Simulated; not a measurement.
Input (wB97M-V/def2-TZVPD):

Input:
```yaml
crystal:
  periodic: [false, false, false]
  atoms:
    - {symbol: Cu, position_ang: [-0.00000000, -0.00000000, -0.77981385]}
    - {symbol: Cl, position_ang: [0.00000000, 0.00000000, 1.33027069]}
basis:
  gaussian:
    orbitals: def2-TZVPD
hamiltonian:
  xc: {name: wB97M-V}
total_charge: 1
magnetization: {spin_polarized: true, initial_magnetization: 1}
output: {forces: true}
```

End of the output:

```
integrals: 0.05 GiB planned
818 factors; their error is unknown
integrals: 0.08 GiB planned
134 factors; integrals over basis functions are off by at most 1.3e-4 eV
mean field: 0.61 GiB planned
mean field evaluation 1: about -57131.9970 eV, gradient 1.1e2 eV
mean field evaluation 2: about -56228.7375 eV, gradient 4.1e2 eV
mean field evaluation 4: about -57148.9935 eV, gradient 3.6e1 eV
mean field evaluation 8: about -57151.7504 eV, gradient 2.4e-1 eV
mean field evaluation 16: about -57151.8312 eV, gradient 8.2e-3 eV
mean field evaluation 32: about -57151.3815 eV, gradient 9.0e0 eV
mean field -57151.83120667 eV, -2100.2910579427 hartree, gradient 1.2e-5 eV, S^2 0.755365; 3 other end points of the search recorded, 0 dependent functions left out
the calculation of the forces begins
reference -57151.83126404 eV, -2100.2910600509 hartree; 23, 22 occupied and 71, 72 virtual orbitals, 818 factors
Total energy: -57151.83126404 eV, -2100.2910600509 hartree
Atom 0 at    -0.000000    -0.000000    -0.779814 Å, force     0.000000     0.000000     0.068804 eV/Å
Atom 1 at     0.000000     0.000000     1.330271 Å, force     0.000000    -0.000000    -0.068804 eV/Å
Dipole moment:     0.000000     0.000000    -0.566122 e Å
```
